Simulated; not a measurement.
RuCp(C5H4tBu) (C₁₄H₁₈Ru). The state is a singlet with charge 0. Geometry r2SCAN-D4/def2-SVP; atoms count from 1.

```xyz
33

C     2.5424   -0.4207   -2.3071
C     2.2199    0.8590   -1.7408
C     0.8636    1.1714   -2.0950
C     0.3458    0.0821   -2.8746
C     1.3843   -0.9010   -3.0074
C    -0.3350   -0.4845    0.8919
C    -1.2001    0.6714    1.3613
C    -2.2507    1.0270    0.3008
C    -0.3381    1.9070    1.6508
C    -1.9124    0.2316    2.6558
C     1.0342   -0.7415    1.2659
C     1.4326   -2.0048    0.7138
C     0.3141   -2.5444   -0.0041
C    -0.7716   -1.6128    0.1064
Ru    0.8966   -0.6536   -0.8996
H     3.5019   -0.9339   -2.2265
H     2.8928    1.4910   -1.1590
H     0.3292    2.0874   -1.8378
H    -0.6552    0.0194   -3.3048
H     1.3094   -1.8432   -3.5525
H    -2.8653    1.8760    0.6427
H    -2.9323    0.1839    0.1042
H    -1.7667    1.3014   -0.6499
H     0.3767    1.7213    2.4683
H     0.2348    2.2014    0.7567
H    -0.9747    2.7537    1.9552
H    -2.5454   -0.6523    2.4760
H    -2.5542    1.0417    3.0411
H    -1.1819   -0.0301    3.4383
H     1.6659   -0.0902    1.8700
H     2.4112   -2.4732    0.8250
H     0.2907   -3.4962   -0.5360
H    -1.7624   -1.7442   -0.3292
```

In the def2 sets Ru takes a core potential; there is no spin–orbit coupling. Single mean-field runs in def2-TZVP are fitted with def2-universal-jkfit. Another isomer (singlet) lies 0.33 eV lower at PBE0-D4/def2-TZVP; other spin states weren't run for this one.

Estimate the Mulliken populations of the heavy atoms from the PBE0/def2-TZVP orbitals of the program.


```csv
atom,charge (e),d electrons
C1,-0.19,–
C2,-0.17,–
C3,-0.22,–
C4,-0.18,–
C5,-0.18,–
C6,0.15,–
C7,-0.03,–
C8,-0.39,–
C9,-0.40,–
C10,-0.37,–
C11,-0.21,–
C12,-0.18,–
C13,-0.18,–
C14,-0.21,–
Ru15,0.51,6.61
```
Mulliken values depend strongly on the basis.

And the Mayer bond orders between heavy atoms (over 0.3)?

C1–Ru15 0.45 (2.18 Å); C2–Ru15 0.45 (2.18 Å); C3–Ru15 0.44 (2.18 Å); C4–Ru15 0.45 (2.18 Å); C5–Ru15 0.44 (2.18 Å); C6–Ru15 0.36 (2.18 Å); C11–Ru15 0.46 (2.17 Å); C12–Ru15 0.45 (2.17 Å); C13–Ru15 0.46 (2.17 Å); C14–Ru15 0.45 (2.17 Å); C1–C2 1.22 (1.44 Å); C1–C5 1.22 (1.44 Å); C2–C3 1.21 (1.44 Å); C3–C4 1.21 (1.44 Å); C4–C5 1.22 (1.44 Å); C6–C7 1.01 (1.52 Å); C6–C11 1.09 (1.44 Å); C6–C14 1.09 (1.44 Å); C7–C8 0.97 (1.53 Å); C7–C9 0.98 (1.53 Å); C7–C10 0.98 (1.54 Å); C11–C12 1.21 (1.43 Å); C12–C13 1.23 (1.43 Å); C13–C14 1.21 (1.43 Å).
